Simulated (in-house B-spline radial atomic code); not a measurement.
Inner levels of oganesson as electrons are removed. A shift is the extra binding of the orbital against the neutral atom ([Rn] 5f14 6d10 7s2 7p6). Computed with a radial B-spline atomic code at the basis-set limit: non-relativistic Hartree-Fock, average of the configuration, point nuclei.

For ions that NIST doesn't list, the configuration is carried over from the isoelectronic series.

This level leaves out relativity, spin-orbit splitting included, which matters for heavy ions.

| ion | configuration | shift of 4p (eV) | shift of 4s (eV) | shift of 3s (eV) | radius of 4p (bohr) | radius of 4s (bohr) | radius of 3s (bohr) | Σ<r²> (bohr²) | change of density at nucleus (bohr⁻³) |
| --- | --- | --- | --- | --- | --- | --- | --- | --- | --- |
| Og39+ | [Xe] 4f14 5d10 5f1 | 1187.39 | 1186.35 | 1231.63 | 0.25913 | 0.2627 | 0.12946 | 7.6235 | -107.06 |
| Og40+ | [Xe] 4f14 5d10 | ? | ? | ? | ? | ? | ? | ? | ? |
| Og41+ | [Xe] 4f14 5d9 | 1295.23 | 1294.06 | 1347.1 | 0.25873 | 0.26233 | 0.12943 | 6.9626 | -0.73 |
| Og42+ | [Xe] 4f14 5d8 | ? | ? | ? | ? | ? | ? | ? | ? |
| Og43+ | [Xe] 4f14 5d7 | ? | ? | ? | ? | ? | ? | ? | ? |
| Og44+ | [Xe] 4f14 5d6 | 1461.35 | 1459.97 | 1525.5 | 0.25809 | 0.26175 | 0.12937 | 6.0361 | 184.2 |
| Og45+ | [Xe] 4f14 5d5 | 1517.67 | 1516.21 | 1586.14 | 0.25787 | 0.26154 | 0.12935 | 5.7388 | 248.08 |
| Og46+ | [Xe] 4f14 5d4 | 1574.46 | 1572.92 | 1647.37 | 0.25764 | 0.26133 | 0.12933 | 5.447 | 313.1 |
| Og47+ | [Xe] 4f14 5d3 | 1631.72 | 1630.1 | 1709.18 | 0.25741 | 0.26112 | 0.1293 | 5.1605 | 379.24 |
| Og48+ | [Xe] 4f14 5d2 | 1689.44 | 1687.73 | 1771.57 | 0.25717 | 0.2609 | 0.12928 | 4.8793 | 446.48 |

Problem. Fill in the row of Og40+.

Solution. shift of 4p (eV): 1240.82; shift of 4s (eV): 1239.71; shift of 3s (eV): 1288.82; radius of 4p (bohr): 0.25893; radius of 4s (bohr): 0.26252; radius of 3s (bohr): 0.12945; Σ<r²> (bohr²): 7.2835; change of density at nucleus (bohr⁻³): -60.15.

Problem. Fill in the row of Og42+.

Solution. shift of 4p (eV): 1350.13; shift of 4s (eV): 1348.89; shift of 3s (eV): 1405.98; radius of 4p (bohr): 0.25852; radius of 4s (bohr): 0.26214; radius of 3s (bohr): 0.12941; Σ<r²> (bohr²): 6.6479; change of density at nucleus (bohr⁻³): 59.79.

Problem. Fill in the row of Og43+.

Solution. shift of 4p (eV): 1405.5; shift of 4s (eV): 1404.19; shift of 3s (eV): 1465.44; radius of 4p (bohr): 0.25831; radius of 4s (bohr): 0.26195; radius of 3s (bohr): 0.12939; Σ<r²> (bohr²): 6.3391; change of density at nucleus (bohr⁻³): 121.44.

Run times: 11 timed runs behind this took 0.06 to 0.18 s of wall time each (median 0.11 s), on one thread (processor not recorded).
